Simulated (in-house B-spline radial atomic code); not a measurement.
**Ionising the radium ion Ra⁸⁺ with different functionals**

Computed with a radial B-spline atomic code at the basis-set limit: four-component Dirac-Coulomb Hamiltonian, Fermi nucleus of rms radius 5.7211 fm, spin-restricted, spherical fractional occupations for the functionals, and exact exchange of hybrids averaged over the configuration. The ionisation energy is the difference of two self-consistent energies, [Xe] 4f14 5d10 6s2 → [Xe] 4f14 5d10 6s1, without Breit or QED terms; ε is the level of the shell that loses the electron (mean over j).

```tsv
method	rung	ΔSCF (eV)	-ε(6s) (eV)
PBE0	global hybrid	127.49	122.14
BHandHLYP	global hybrid	127.00	123.49
wB97X	range-separated hybrid	127.23	124.66
CAM-B3LYP	range-separated hybrid	127.88	123.97
```

(1) Among the functionals, which spreads more, the ΔSCF values or the orbital energies?

(2) How do they compare with the NIST value?

Results:

(1) The orbital energies: ΔSCF values span about 0.87 eV and the orbital energies 2.52 eV.

(2) NIST lists 124 eV ± 2.2 (tabulated theory, ground level to ground level). Errors run from +3.00 to +3.88 eV; all lie within about twice that uncertainty, so the table can't rank the methods.

Time and hardware: 4 timed runs behind this took 4.3 to 13 s of wall time each, on one thread (processor not recorded).
